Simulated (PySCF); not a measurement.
## Excitation energy of Np²⁺ by level of theory

Np²⁺ [Rn] 5f5 (high-spin determinant) → Np²⁺ [Rn] 5f4 7p1 (high-spin determinant), as a difference of total energies. Calculation: PySCF 2.14, in cc-pVDZ-X2C (9s8p6d4f1g, 100 functions); scalar relativity by spin-free X2C-1e. Correlated levels: valence: [Xe] 4f14 5d10 frozen; valence and next inner shell: [Kr] 4d10 4f14 frozen. The calculations carry no spin-orbit coupling.

```csv
method,excitation energy (eV)
UHF,4.712
LDA,6.789
PBE,6.537
PBE0,6.303
r2SCAN,6.257
MP2 (valence),5.931
SCS-MP2 (valence),5.502
MP2 (valence and next inner shell),6.038
SCS-MP2 (valence and next inner shell),5.601
```

Problem. How much does correlation contribute at MP2 (valence and next inner shell)?

Solution. 6.038 − (4.712) = 1.326 eV, measured against UHF.

A first-order spin-orbit estimate (lowest level to lowest level, LS coupling) adds -0.546 eV.

The basis was made for the ground configuration and has no added diffuse functions, so the excitation energy can come out too high.

One determinant can mix LS terms or lose the atom's symmetry, so its energy needn't be that of a pure term.
